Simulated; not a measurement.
Program: an electronic-structure code. Geometries: PBE0-D4/def2-TZVP. ΔE: electronic, gas phase. CCSD(T)/CBS adds triple-zeta CCSD(T) − MP2 to the extrapolated MP2 energy (def2 sets, frozen cores). This one scheme is used for every species. Functionals use def2-TZVPP. B3LYP here is the variant with VWN-RPA as its local correlation; programs differ in this. Elements past krypton have def2 core potentials. For Sn outer-core shells are correlated without core-valence functions, which leaves a few kJ/mol of doubt a bond. One conformer a species, not always the lowest.

Consider the redistribution: `C[O][SnH2][S]C` + `C#C[SiH2]F` → `C[S][SnH3]` + `C#C[SiH](F)OC`.

`C[O][SnH2][S]C`:

Z-matrix (Å, degrees):
```
C
O 1 1.403
H 1 1.100 2 112.9
H 1 1.099 2 112.3 3 122.1
H 1 1.094 2 108.4 3 -119.1
Sn 2 1.970 1 119.8 3 -46.5
S 6 2.373 2 103.6 1 152.7
H 6 1.705 2 110.5 1 -89.8
H 6 1.714 2 104.5 1 34.0
C 7 1.820 6 98.6 2 -54.1
H 10 1.090 7 106.4 6 174.5
H 10 1.089 7 110.8 6 56.0
H 10 1.090 7 111.4 6 -67.1
```

`C#C[SiH2]F`:

Cartesian coordinates in Å:
```
C -0.208 -1.900 0.456
C -0.077 -0.734 0.176
Si 0.074 1.026 -0.247
F 1.619 1.415 -0.325
H -0.319 -2.931 0.704
H -0.533 1.275 -1.572
H -0.556 1.849 0.807
```

`C[S][SnH3]`:

```xyz
9

C    -0.735    1.166   -0.875
S    -0.857   -0.646   -0.924
Sn    0.686   -1.195    0.823
H    -1.407    1.544   -1.646
H     0.277    1.506   -1.100
H    -1.054    1.564    0.089
H     2.222   -0.562    0.423
H     0.719   -2.893    0.931
H     0.148   -0.484    2.281
```

`C#C[SiH](F)OC`:

Cartesian coordinates in Å:
```
C 2.010 1.563 -0.605
C 1.212 1.036 0.129
Si -0.029 0.282 1.229
F 0.712 -0.890 2.012
O -1.276 -0.290 0.374
C -1.201 -1.084 -0.793
H 2.721 2.029 -1.250
H -0.566 1.233 2.213
H -0.450 -0.698 -1.489
H -0.955 -2.119 -0.541
H -2.177 -1.062 -1.279
```

**Question.** Is it downhill or uphill in electronic energy at CCSD(T)/CBS, and by how much? (Estimate.)

**Answer.** The calculation gave: Downhill: ΔE = -94.1 kJ/mol.

**Question.** What do these levels give: PBE-D4, PBE0-D4, ωB97M-V, r2SCAN, B3LYP, HF/def2-TZVPP, MP2/def2-TZVPP, SCS-MP2/def2-TZVPP, CCSD/def2-TZVPP, CCSD(T)/def2-TZVPP, MP2/def2-QZVPP, HF/CBS(def2)? (Best estimate.)

**Answer.** Computed: PBE-D4 -91.9, PBE0-D4 -100.4, ωB97M-V -103.5, r2SCAN -99.4, B3LYP -98.2, HF/def2-TZVPP -110.4, MP2/def2-TZVPP -99.1, SCS-MP2/def2-TZVPP -97.6, CCSD/def2-TZVPP -103.5, CCSD(T)/def2-TZVPP -100.5, MP2/def2-QZVPP -95.2, HF/CBS(def2) -109.7 kJ/mol.

Largest T1 diagnostic among the species: 0.013.

From PBE to PBE0 (25 % exact exchange), in def2-TZVPP and without D4, ΔE moves by −8.6 kJ/mol. In def2-TZVPP, CCSD(T) changes the Hartree–Fock value by +9.9 kJ/mol (the triples alone add +2.9 kJ/mol) and MP2 changes it by +11.3 kJ/mol.

Wall-clock times of runs on species here (7 to 13 atoms): PBE-D4/def2-TZVPP single point (4 runs), 2.8 to 4.5 s each on 2 to 4 threads, plus one NVIDIA H100 GPU for one of the runs; CCSD(T)/def2-QZVPP single point, 8.5 s on one NVIDIA H100 GPU, with 2 threads; B97M-V/def2-TZVPP single point (3 runs), 7.5 to 16 s each on 2 to 4 threads; MP2/def2-QZVPP single point (3 runs), 13 to 28 s each on 2 to 4 threads, plus one NVIDIA H100 GPU for one of the runs; PBE0-D4/def2-TZVP relaxation (4 runs), 26 to 40 s each on 2 to 4 threads, plus one NVIDIA H100 GPU for one of the runs; PBE0-D4/def2-TZVP vibrational analysis (3 runs), 2.9 to 4.4 min each on 2 to 4 threads. They ran on AMD EPYC 7R13 or Arm Neoverse V1 (where recorded). Some hosts and some GPUs were shared, and the program was a development build.
